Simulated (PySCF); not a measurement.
# C5H6F5OP: full NMR table

| Quantity | Value |
| --- | --- |
| Formula | C5H6F5OP |
| SMILES | O=P1(C(F)(F)C(F)(F)F)CCC1 |
| Point group of the computed structure | C1 |
| Carbon signals | 4 |
| Proton signals | 4 |

Atom-mapped SMILES (the numbers label the heavy atoms): `[O:1]=[P:2]1([C:3]([F:4])([F:5])[C:6]([F:7])([F:8])[F:9])[CH2:10][CH2:11][CH2:12]1`. Hydrogens are named by the atom that carries them.

Non-relativistic, rapidly exchanging positions averaged, a single conformation, no solvent model. Shieldings: GIAO PBE0/pcSseg-1; geometry from GFN2-xTB; PySCF 2.14.0 with density-fitted response routines.

Scale: TMS for 1H, 13C; CFCl3 for 19F; 31P vs H3PO4; H2O for 17O (reference shieldings calculated alike).

| carbon | δC, type | δH (multiplicity) | HMBC from (2–3 bonds) | span of the C tensor (ppm) |
| --- | --- | --- | --- | --- |
| C3 | 121.0, C | – | Hb(C10)/Ha(C12), Ha(C10)/Hb(C12) | 18 |
| C6 | 128.8, C | – | – | 17 |
| C10/C12 | 41.6, CH2 | Ha(C10) 2.90 (m); Hb(C10) 2.97 (m) | Hb(C10)/Ha(C12), Ha(C10)/Hb(C12), Hb(C11), Ha(C11) | 76 |
| C11 | 11.1, CH2 | Ha(C11) 1.65 (m); Hb(C11) 1.91 (m) | Hb(C10)/Ha(C12), Ha(C10)/Hb(C12) | 14 |

Other nuclei:
```tsv
atoms	nucleus	environment	δ (ppm)	σ (ppm)
F7/F8/F9	19F	fluorine of a CF3 group	-88.1	259.0
F4/F5	19F	fluorine of a CF2 group	-153.2	324.2
P2	31P	phosphorus bonded to 3 C, O, in a 4-membered ring	22.3	296.1
O1	17O	P=O oxygen	146.6	189.5
```

1. δC 128.8: CF3 carbon; 3 electronegative neighbours deshield it.
2. δC 121.0: fully substituted sp3 carbon bonded to 2 F and P; 2 electronegative neighbours deshield it.
3. δC 41.6: sp3 CH2 bonded to P.
4. δC 11.1: sp3 CH2 in a ring; saturated and bonded to C and H only.
5. δH 1.91, 1.65: hydrogen on an sp3 CH2 in a ring.

Splittings by 19F and 31P in the carbon and heteronuclear signals aren't shown, as no couplings were computed. Shifts are as computed. Against solution values, carbons near 30 ppm lie about +3 ppm off and those near 130 ppm about +5 ppm. Of 1211 compounds with measured shifts, 218 miss one by over three times the rms of a fit or turn the order of signals round; such compounds aren't used in these exercises. Unscaled 19F shifts against computed CFCl3 carry errors that often reach 10 to 50 ppm. Experimental scales use liquid or dissolved standards, which lie at an offset from isolated H2O (liquid H2O: subtract about 36 ppm) and H3PO4. Multiplicities follow the n + 1 count of equivalent neighbours, as no J values were calculated; m marks all less simple cases, F and P coupling included.

The PBE0/pcSseg-1 NMR shielding run behind this (18 atoms in its input) took 3.1 min of wall time on one thread (processor not recorded).
